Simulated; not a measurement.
Results of a calculation; reference values are marked as such.
Mn+, 24 electrons, occupied as [Ar] 3d5 4s1. Level of theory: scalar-relativistic Kohn-Sham, SCAN, spin-polarised, spherical densities, finite nucleus; open shells are filled with parallel spins first; meta-GGA in the generalised Kohn-Sham scheme; Fermi nuclear charge, rms radius 3.7057 fm (a radial shooting solver on a logarithmic mesh with Libxc functionals).

Unscreened Slater integrals over Kohn-Sham orbitals (cm^-1). They are taken over the spin-up orbitals.

\begin{tabular}{lr}
integral & value \\ \hline
F0(4s,4s) & 73521 \\
F0(4s,3d) & 91581 \\
G2(4s,3d) & 12955 \\
F0(4s,3p) & 94291 \\
G1(4s,3p) & 6044.4 \\
F0(4s,3s) & 94773 \\
G0(4s,3s) & 4266.8 \\
F0(3d,3d) & 175490 \\
F2(3d,3d) & 79793 \\
F4(3d,3d) & 49381 \\
F0(3d,3p) & 194660 \\
F2(3d,3p) & 90845 \\
G1(3d,3p) & 112770 \\
G3(3d,3p) & 67934 \\
F0(3d,3s) & 199500 \\
G2(3d,3s) & 85261 \\
F0(3p,3p) & 219860 \\
F2(3p,3p) & 110120 \\
F0(3p,3s) & 225950 \\
G1(3p,3s) & 149940 \\
F0(3s,3s) & 232650 \\
\end{tabular}

Derived for the open shells (J is the average intra-shell exchange parameter used in DFT+U). 3d: Racah B = F2/49 - 5 F4/441 = 1069 cm^-1, C = 35 F4/441 = 3919 cm^-1, C/B = 3.67, F4/F2 = 0.619, J = (F2 + F4)/14 = 9227 cm^-1.

The run behind this took 0.17 s (wall time) on one thread (processor not recorded).
